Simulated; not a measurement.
Isolated molecules relaxed with PBE0-D4/def2-TZVP; ΔE leaves out vibrations. CBS: MP2 limit from def2 TZ/QZ plus the TZ coupled-cluster correction, frozen cores. One conformer a species, not always the lowest.

Reaction (redistribution): `F[SiH2]C[SiH3]` + `[AlH2][N]([SiH3])[SiH3]` → `F[SiH2]N([SiH3])[SiH3]` + `[AlH2][CH2][SiH3]`

| level | ΔE (kJ/mol) |
| --- | --- |
| SCS-MP2/def2-TZVPP | 28.5 |
| HF/CBS(def2) | 24.2 |

(1) What does CCSD(T)/CBS give? (Best estimate.)

Largest T1 diagnostic among the species: 0.012.

## Answers

(1) Computed: +27.6 kJ/mol. The listed levels differ from it by 0.9, -3.4 kJ/mol.

In def2-TZVPP, CCSD(T) changes the Hartree–Fock value by +3.9 kJ/mol (the triples alone add +0.6 kJ/mol) and MP2 changes it by +3.8 kJ/mol.

CCSD(T)/CBS has its own doubt, a few kJ/mol and more with outer-core shells, so smaller differences from it don't rank the levels.

Wall times of runs on species here: PBE0-D4/def2-TZVP vibrational analysis (3 runs), 61 s to 3.6 min each. They ran on 2 to 4 threads of Arm Neoverse V2 or Intel Xeon 6975P-C. Shared hosts; development build.
